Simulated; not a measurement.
Reactions of CH$_{8}$FNSi$_{2}$ (`C[SiH](F)N[SiH3]`).

Isolated molecules relaxed with PBE0-D4/def2-TZVP; ΔE leaves out vibrations. CCSD(T)/CBS is the MP2 limit (def2-TZVPP, def2-QZVPP) plus CCSD(T) − MP2 in def2-TZVPP, frozen cores. This one scheme is used for every species, atoms too. Open shells (•) are unrestricted, without spin–orbit coupling. Spin–orbit coupling would lower the free atoms: a little for C, F, Si. Elements past krypton have def2 core potentials. For Br, In outer-core shells are correlated without core-valence functions, so the limit isn't a true one: a few kJ/mol of doubt a bond, and 10 to 20 or more in all where bonds break to atoms. Scalar relativity is left out up to krypton. Each species was taken in one conformer, which may not be the lowest.

| reaction | CCSD/CBS(def2) (kcal/mol) |
| --- | --- |
| `C[SiH](F)N[SiH3]` → `FCN[SiH2][SiH3]` | 85.1 |
| `C[SiH](F)N[SiH3]` + `N=C=S` → `F[SiH2]N[SiH3]` + `CN=C=S` | 15.7 |
| `C[SiH](F)N[SiH3]` → C• + F• + 8 H• + N• + 2 Si• | 1102.5 |
| `C[SiH](F)N[SiH3]` + `[ZnH2]` → `C[SiH](F)[ZnH]` + `N[SiH3]` | 18.7 |
| `C[SiH](F)N[SiH3]` + `[F][In]([SH])[SH]` → `C[SiH](S)N[SiH3]` + `[F][In]([F])[SH]` | 31.8 |
| `C[SiH](F)N[SiH3]` + H₂S → `C[SiH](S)N[SiH3]` + H–F | 21.5 |
| `C[SiH](F)N[SiH3]` → `C[SiH](F)[SiH2]N` | 23.9 |
| `C[SiH](F)N[SiH3]` + HBr → `F[SiH](Br)N[SiH3]` + CH₄ | -24.1 |
| `C[SiH](F)N[SiH3]` + `N[SiH](O)O` → `C[SiH](F)N[SiH](O)O` + `N[SiH3]` | 0.2 |
| `C[SiH](F)N[SiH3]` + H₂ → `F[SiH2]N[SiH3]` + CH₄ | -5.0 |

(1) Give the CCSD(T)/CBS values in the same order. (An estimate is asked.)

Largest T1 diagnostic: 0.019, for `N=C=S`.

## Answers

(1) Computed: 84.3, 16.3, 1114.4, 18.7, 31.0, 20.5, 23.6, -24.1, 0.1, -4.0 kcal/mol.

Wall-clock times of runs on species here (2 to 15 atoms): PBE0-D4/def2-TZVPP single point (20 runs), 0.05 to 4.8 s each on 2 to 4 threads, plus one NVIDIA H100 GPU for 2 of the runs; PBE0-D4/def2-TZVP vibrational analysis (14 runs), 0.15 s to 3.1 min each on 2 to 4 threads, plus one NVIDIA H100 GPU for one of the runs. They ran on various AMD EPYC and Arm Neoverse processors (where recorded). Some hosts and some GPUs were shared, and the program was a development build.
